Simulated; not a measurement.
H4NSi, charge -1, singlet, geometry from GFN2-xTB (a state made from the parent by changing its charge) (a gas-phase anion, which may not be bound at this level); MP2/aug-cc-pVDZ.

Here is a job for the program.
Input:
```yaml
crystal:
  periodic: [false, false, false]
  atoms:
    - {symbol: N, position_ang: [1.06081552, -0.44674877, -0.27886805]}
    - {symbol: Si, position_ang: [-0.43284525, 0.14606496, 0.08459518]}
    - {symbol: H, position_ang: [1.84419818, 0.03117596, 0.16623169]}
    - {symbol: H, position_ang: [-0.94982978, 0.13633056, 1.52622372]}
    - {symbol: H, position_ang: [-1.44806805, -0.67137940, -0.65186278]}
    - {symbol: H, position_ang: [-0.81217557, 1.58620486, -0.27284878]}
basis:
  gaussian:
    orbitals: aug-cc-pVDZ
total_charge: -1
magnetization: {spin_polarized: false}
correlation: {method: mp2, electrons: outside_noble_gas}
```

Q: Predict the main parts of the log of this run.

A: 
```
Functional definition: HF
842 factors; integrals over basis functions are off by at most 1.0e-3 eV
mean field evaluation 1: about -9405.1951 eV, gradient 2.2e1 eV
mean field evaluation 2: about -9405.1959 eV, gradient 2.2e1 eV
mean field evaluation 4: about -9406.5662 eV, gradient 3.2e0 eV
mean field evaluation 8: about -9406.6047 eV, gradient 9.6e-4 eV
mean field -9406.60467054 eV, -345.6863456168 hartree, gradient 2.2e-6 eV, S^2 0.000000; 0 other end points of the search recorded, 0 dependent functions left out
6 core orbitals not correlated
reference -9406.60467054 eV, -345.6863456168 hartree; 7, 7 occupied and 73, 73 virtual orbitals, 842 factors
second order -8.64440999 eV of doubles, -0.00000000 eV of singles
Total energy: -9415.24908053 eV, -346.0040218246 hartree
```
